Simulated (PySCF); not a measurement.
B(H)(F)2(OH2) (BF2H3O), SMILES B(F)F.O (of its parts, which are bonded in the computed structure), neutral, multiplicity 1.

Geometry optimised at PBE-D3(BJ)/def2-SVP.

Method: TDDFT-PBE0/def2-SVPD (PySCF).

Vertical excitations. Gas-phase values at a fixed geometry. State labels are in the subgroup Cs.

Question: Estimate the UV-visible absorptions. (An estimate is asked for; the answer gives what the named calculation found.)

Answer: 
```
state  symmetry  energy (eV)  λ (nm)      f                                            main pairs
-----  --------  -----------  ------  -----  ----------------------------------------------------
S1           A'         7.89     157  0.064                                        HOMO→LUMO 99 %
S2           A'         9.19     135  0.033                                      HOMO−1→LUMO 96 %
S3           A"         9.49     131  0.004                    HOMO→LUMO+1 51 %, HOMO−2→LUMO 47 %
S4           A"         9.61     129  0.027                    HOMO−2→LUMO 51 %, HOMO→LUMO+1 45 %
S5           A'         9.62     129  0.092                                      HOMO→LUMO+2 92 %
S6           A"        10.06     123  0.003                                      HOMO−3→LUMO 94 %
S7           A'        10.16     122  0.138                                      HOMO→LUMO+3 91 %
S8           A"        10.66     116  0.038                                      HOMO→LUMO+4 88 %
S9           A'        10.90     114  0.024                                      HOMO−4→LUMO 86 %
S10          A"        10.92     114  0.005                                    HOMO−1→LUMO+1 88 %
T1           A'         7.61     163      0                                        HOMO→LUMO 95 %
T2           A'         8.80     141      0                                      HOMO−1→LUMO 76 %
T3           A'         8.86     140      0  HOMO→LUMO+2 56 %, HOMO−1→LUMO 15 %, HOMO→LUMO+3 10 %
T4           A"         9.39     132      0                    HOMO→LUMO+1 74 %, HOMO−2→LUMO 21 %
```
Triplets are in the Tamm–Dancoff approximation, which puts them higher than full response would, so one can lie above its singlet here.
